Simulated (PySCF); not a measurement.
Can point charges reproduce the dipole moment of `CC(C)C(=O)/C=C/c1ccccc1`?

Coordinates (PBE0-D3(BJ)/def2-SVP, Å) and charges (e) from the PBE0/pcSseg-1 density (PySCF):

| atom | x | y | z | Mulliken | IAO | Hirshfeld | ESP-fitted |
| --- | --- | --- | --- | --- | --- | --- | --- |
| C1 | -3.086 | 0.669 | 1.224 | -0.2309 | -0.4046 | -0.1111 | -0.4735 |
| C2 | -3.010 | 0.179 | -0.226 | -0.4209 | -0.1419 | -0.0293 | +0.3679 |
| C3 | -4.277 | -0.542 | -0.652 | -0.1861 | -0.4082 | -0.1204 | -0.5965 |
| C4 | -1.785 | -0.710 | -0.385 | +0.3150 | +0.3667 | +0.1550 | +0.5355 |
| O5 | -1.880 | -1.914 | -0.505 | -0.3753 | -0.4343 | -0.2291 | -0.4881 |
| C6 | -0.468 | -0.025 | -0.359 | -0.2102 | -0.2204 | -0.0691 | -0.4918 |
| C7 | 0.670 | -0.742 | -0.420 | +0.0276 | -0.0831 | -0.0175 | -0.0513 |
| C8 | 2.042 | -0.249 | -0.412 | -0.1962 | -0.0068 | -0.0017 | +0.1957 |
| C9 | 2.366 | 1.118 | -0.354 | -0.0307 | -0.1377 | -0.0409 | -0.1956 |
| C10 | 3.691 | 1.534 | -0.347 | -0.0682 | -0.1458 | -0.0456 | -0.1431 |
| C11 | 4.725 | 0.595 | -0.397 | -0.0718 | -0.1406 | -0.0406 | -0.1498 |
| C12 | 4.421 | -0.764 | -0.455 | -0.0761 | -0.1473 | -0.0458 | -0.1158 |
| C13 | 3.093 | -1.179 | -0.463 | -0.0357 | -0.1378 | -0.0390 | -0.2375 |
| H14 | -2.171 | 1.195 | 1.535 | +0.1208 | +0.1364 | +0.0376 | +0.1090 |
| H15 | -3.933 | 1.359 | 1.354 | +0.1249 | +0.1411 | +0.0438 | +0.1195 |
| H16 | -3.232 | -0.182 | 1.908 | +0.1217 | +0.1417 | +0.0420 | +0.1291 |
| H17 | -2.848 | 1.062 | -0.872 | +0.1308 | +0.1335 | +0.0390 | -0.0295 |
| H18 | -5.157 | 0.105 | -0.521 | +0.1096 | +0.1331 | +0.0388 | +0.1505 |
| H19 | -4.226 | -0.852 | -1.706 | +0.1216 | +0.1442 | +0.0399 | +0.1361 |
| H20 | -4.418 | -1.453 | -0.052 | +0.1244 | +0.1482 | +0.0377 | +0.1508 |
| H21 | -0.460 | 1.067 | -0.292 | +0.1138 | +0.1346 | +0.0430 | +0.1785 |
| H22 | 0.540 | -1.829 | -0.483 | +0.1132 | +0.1651 | +0.0475 | +0.1424 |
| H23 | 1.569 | 1.864 | -0.316 | +0.0905 | +0.1471 | +0.0503 | +0.1575 |
| H24 | 3.925 | 2.601 | -0.302 | +0.0979 | +0.1541 | +0.0532 | +0.1481 |
| H25 | 5.766 | 0.926 | -0.391 | +0.1012 | +0.1547 | +0.0539 | +0.1484 |
| H26 | 5.224 | -1.503 | -0.495 | +0.1014 | +0.1552 | +0.0541 | +0.1451 |
| H27 | 2.854 | -2.245 | -0.509 | +0.0878 | +0.1528 | +0.0544 | +0.1584 |

**Question.** What dipole does each set of charges give (1 e·Å = 4.803 D), and what does the density give?

**Answer.** The full density gives (1.68, 2.68, 0.38) D, 3.18 D in size; dipole vectors point from the negative to the positive end.

| scheme | μx | μy | μz | size (D) | share of the full size (%) | angle to the full dipole (°) |
| --- | --- | --- | --- | --- | --- | --- |
| Mulliken | 1.32 | 2.68 | 0.87 | 3.11 | 98 | 11 |
| IAO | 1.79 | 2.92 | 0.42 | 3.46 | 109 | 1 |
| Hirshfeld | 1.65 | 1.74 | 0.26 | 2.41 | 76 | 11 |
| ESP-fitted | 1.67 | 2.69 | 0.39 | 3.19 | 100 | 0 |

**Question.** Which set comes closest?

**Answer.** Length of the difference vector: ESP-fitted 0.02 D, IAO 0.27 D, Mulliken 0.61 D, Hirshfeld 0.95 D. Closest: ESP-fitted. ESP charges are fitted to the potential around the molecule, whose slowest-falling term is the dipole's. The schemes that divide the density aren't constrained to reproduce the dipole.

**Question.** What is left for the Hirshfeld atoms' own dipoles?

**Answer.** The Hirshfeld atoms' densities add up to the full density, so μ = Σ q r + Σ (atomic dipoles). The atomic dipoles sum to (1.68, 2.68, 0.38) − (1.65, 1.74, 0.26) = (0.03, 0.94, 0.12) D, 0.95 D in size.

**Question.** With the origin at the mean of the coordinates, (-0.002, 0.003, -0.181) Å, which are the largest single terms, by size, of the ESP-fitted dipole along the direction of the full one?

**Answer.** C3 +7.94, O5 +6.19, C4 -4.02, H24 +3.02, H25 +2.70 D; all 27 atoms together +3.19 D. The single terms depend on the origin, their sum doesn't.

**Question.** Give the size of the full dipole in other units.

**Answer.** 3.18 D = 1.252 au = 0.663 e·Å = 10.62 × 10⁻³⁰ C·m.

One conformer (not necessarily the lowest) at the PBE0-D3(BJ)/def2-SVP geometry, without solvent, vibrations or thermal averaging.

The values belong to the conformer `[CH3:1][CH:2]([CH3:3])[C:4](=[O:5])/[CH:6]=[CH:7]/[c:8]1[cH:9][cH:10][cH:11][cH:12][cH:13]1`: C1–C2–C4–O5 107°, C2–C4–C6–C7 176°, C6–C7–C8–C9 -1°.

Run time: the PBE0/pcSseg-1 NMR shielding run behind this (27 atoms in its input) took 37 s of wall time on 2 threads of AMD EPYC 9R45, with a peak memory of 2.1 GiB. The host was shared with other jobs.
